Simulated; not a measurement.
Two structures of C2H7GaS, closed shell, reached by relaxing down either side of one saddle point (PBE0-D4/def2-TZVP). Energies are electronic, without zero-point energy. Basis: def2-TZVPP and def2-QZVPP; cores frozen in the correlated methods. Filled d shells of the heavier atoms are correlated. The def2 sets are not built for correlating such inner shells, so the correlated values are less sure here. Extrapolation: Hartree–Fock as exp(−7.88 √X), correlation as X^−2.97. First:

Ga1  (-0.503, -0.065, 1.420)
C2  (0.420, -0.673, -0.214)
C3  (-0.244, -0.145, -1.485)
S4  (0.216, 1.756, 2.444)
H5  (1.245, 1.962, 1.606)
H6  (-1.771, -0.699, 2.085)
H7  (1.463, -0.349, -0.166)
H8  (0.427, -1.767, -0.219)
H9  (-1.285, -0.471, -1.567)
H10  (-0.244, 0.948, -1.521)
H11  (0.274, -0.497, -2.382)
(Å)

Second:

```xyz
11
angstrom
Ga -1.1577 0.2689 2.2193
C 0.9658 -0.4097 -0.3857
C -0.1270 0.0961 -1.3108
S -0.5663 2.1247 2.6992
H 1.2490 0.3482 0.3503
H -1.6383 -1.1479 1.8836
H 1.8682 -0.6700 -0.9435
H 0.6558 -1.3116 0.1516
H -1.0345 0.3737 -0.7646
H 0.1957 0.9872 -1.8527
H -0.4108 -0.6595 -2.0467
```

(1) Which bonds change from the first to the second?

(2) Give the saddle point's structure and its height above each. (To be estimated.)

T1 diagnostic: at most 0.017. The start structure is not quite a true minimum (one mode of 26i cm⁻¹).

Results:

(1) C₂H₇GaS ([CH3][CH2][GaH][SH]) → GaHS ([S][GaH]) + C₂H₆ (CC); bonds formed: C2–H5; bonds broken: Ga1–C2, S4–H5.

(2) Computed: 50.35 kcal/mol above the first and 39.83 kcal/mol above the second (CCSD(T) at an estimated basis limit (MP2 extrapolated from triple and quadruple zeta, plus CCSD(T) − MP2 in triple zeta)).
```xyz
11
angstrom
Ga -0.6948 0.1043 1.6313
C 0.5918 -0.3546 -0.0751
C -0.2172 -0.0311 -1.3234
S 0.4413 1.7818 2.2137
H 0.7853 0.7279 0.8700
H -1.8834 -0.8814 1.7133
H 1.6491 -0.0945 -0.2228
H 0.6231 -1.4285 0.1508
H -1.2489 -0.3879 -1.2484
H -0.2586 1.0487 -1.4881
H 0.2122 -0.4845 -2.2211
```

Labels in which every atom is bracketed show which atoms are joined, not bond orders.

For scale, one of the runs: CCSD(T)/def2-TZVPP, 250 basis functions, launched by `dft run in.yaml --threads 8 --pin off --events-out ev --progress --plain --max-ram 19148MiB`. Time: 64 s of wall clock on 8 CPU threads of an Intel Xeon Platinum 8259CL; the host was shared. Peak host memory: 5.2 GiB.
